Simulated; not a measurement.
Reactions of CH7MoN3 (`[CH3][Mo](=[NH])(=[NH])[NH2]`).

Isolated molecules relaxed with PBE0-D4/def2-TZVP; ΔE leaves out vibrations. CBS: MP2 limit from def2 TZ/QZ plus the TZ coupled-cluster correction, frozen cores. This one scheme is used for every species. Functionals use def2-TZVPP. Elements past krypton have def2 core potentials. For Mo, Sc, V outer-core shells are correlated without core-valence functions, which leaves a few kJ/mol of doubt a bond. Scalar relativity is left out up to krypton. Each species was taken in one conformer, which may not be the lowest.

```csv
reaction,PBE0-D4 (kcal/mol),r2SCAN-D4 (kcal/mol),ωB97X-V (kcal/mol),MP2/CBS(def2) (kcal/mol)
`[CH3][Mo](=[NH])(=[NH])[NH2]` + H–F → `[NH]=[Mo](=[NH])([NH2])[F]` + CH₄,-32.3,-36.1,-34.8,-29.0
`[CH3][Mo](=[NH])(=[NH])[NH2]` + H₂O → `[CH3][Mo](=[NH])(=[NH])[OH]` + NH₃,-5.9,-7.3,-7.0,-4.5
`[CH3][Mo](=[NH])(=[NH])[NH2]` + H–F → `[CH3][Mo](=[NH])(=[NH])[F]` + NH₃,-14.0,-16.4,-16.1,-11.2
`[CH3][Mo](=[NH])(=[NH])[NH2]` + CH₃OH → `C[O][Mo](=[NH])(=[NH])[NH2]` + CH₄,-24.8,-27.7,-25.6,-24.6
`[CH3][Mo](=[NH])(=[NH])[NH2]` + `[OH][Sc]([OH])[Cl]` → `[NH]=[Mo](=[NH])([NH2])[Cl]` + `[CH3][Sc]([OH])[OH]`,23.6,23.7,24.4,19.9
`[CH3][Mo](=[NH])(=[NH])[NH2]` + H₂O → `[NH]=[Mo](=[NH])([NH2])[OH]` + CH₄,-23.0,-25.8,-24.5,-21.2
`[CH3][Mo](=[NH])(=[NH])[NH2]` + CH₄ → `[CH3][Mo]([CH3])(=[NH])=[NH]` + NH₃,22.2,23.2,23.2,21.8
`[CH3][Mo](=[NH])(=[NH])[NH2]` + `[CH3][V](=[O])([OH])[F]` → `[CH3][Mo](=[NH])(=[NH])[F]` + `[CH3][V]([NH2])(=[O])[OH]`,-0.7,-0.8,-0.7,-2.8
`[CH3][Mo](=[NH])(=[NH])[NH2]` + HCl → `[NH]=[Mo](=[NH])([NH2])[Cl]` + CH₄,-36.4,-38.0,-35.9,-40.0
`[CH3][Mo](=[NH])(=[NH])[NH2]` + NH₃ → `[NH]=[Mo](=[NH])([NH2])[NH2]` + CH₄,-15.7,-16.9,-16.0,-15.1
```

Q: Give the CCSD(T)/CBS values in the same order. (An estimate is asked.)

A: Computed: -29.6, -5.1, -12.5, -23.6, 23.3, -21.0, 22.1, -1.7, -35.6, -14.5 kcal/mol.

Largest T1 diagnostic: 0.032, for `[CH3][V]([NH2])(=[O])[OH]`, so its coupled-cluster energy is less sure.

Wall times of runs on species here (2 to 13 atoms): PBE0-D4/def2-TZVPP single point (19 runs), 0.15 to 4.9 s each on 2 to 4 threads, plus one NVIDIA H100 GPU for one of the runs; CCSD(T)/def2-TZVPP single point (19 runs), 0.25 s to 9.8 min each on 2 to 4 threads, plus one NVIDIA H100 GPU for one of the runs. They ran on various AMD EPYC, Arm Neoverse and Intel Xeon processors (where recorded). Some hosts and some GPUs were shared, and the program was a development build.
